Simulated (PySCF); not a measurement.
Computed with B3LYP-D3(BJ)/def2-TZVP // r2SCAN-D4/def2-SVP (PySCF). Gas-phase values, no solvent. One relaxed conformer stands for a flexible species; it need not be the lowest. B3LYP has the VWN-RPA correlation part, as in Gaussian. 

Reference species: [Zr(Cl)3(OCH3)] (neutral, multiplicity 1).

```
Property                                                         Value
------------------------------------------------------------  --------
HOMO                                                          -8.89 eV
coordination number                                                  4
LUMO                                                          -2.12 eV
mean distance from the central atom to its bonded neighbours   2.236 Å
```

After one change: the HOMO goes up by 0.54 eV; the coordination number stays essentially unchanged; the LUMO rises by 0.75 eV; the mean distance from the central atom to its bonded neighbours drops by 0.096 Å.

Q: Name the change that produced these shifts. The new species is one of these.
A) [Zr(Cl)2(OCH3)2]
B) [Zr(OCH3)4]
C) [Zr(Cl)4]

A: A, [Zr(Cl)2(OCH3)2]
